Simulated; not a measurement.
Excited configurations of Rn IV: one electron is placed in a higher orbital outside [Hg] 6p2. The ground configuration is [Hg] 6p3. Calculated with a radial shooting solver on a logarithmic mesh with Libxc functionals: scalar-relativistic Kohn-Sham, PBE, spin-polarised, spherical densities, finite nucleus; open shells are filled with parallel spins first (spin-orbit coupling, left out, can overturn this in heavy ions); Fermi nuclear charge, rms radius 5.6915 fm. Excitation = E - E(ground); binding = E(ion) - E, where the ion is the core of charge +4; n* = 4/sqrt(2 binding) in atomic units, and the quantum defect is n - n*.

outer orbital  excitation (eV)  binding (eV)     n*  eigenvalue (eV)  <r> (bohr)
5f                      20.090        20.470  3.261          -15.904       2.404
6d                      16.679        23.881  3.019          -20.357       2.977
6f                      28.552        12.008  4.258          -10.346       5.491
7s                      17.294        23.265  3.059          -20.593       3.688
7p                      22.061        18.499  3.430          -16.394       4.414
7d                      27.381        13.179  4.064          -11.671       5.790
7f                      32.430         8.129  5.175           -7.122       8.906

The Delta-SCF ionisation energy is 40.560 eV (NIST Atomic Spectra Database: 37 eV, theoretical). Self-interaction in the functional shifts the binding energies and quantum defects, so they are the method's values and not measured ones. Open shells are spherical and high-spin; term and fine-structure splittings are not resolved. Spin-orbit splitting is averaged out at the scalar-relativistic level.

Time and hardware: 9 timed runs behind this took 0.39 to 0.46 s of wall time each (median 0.4 s), on one thread (processor not recorded).
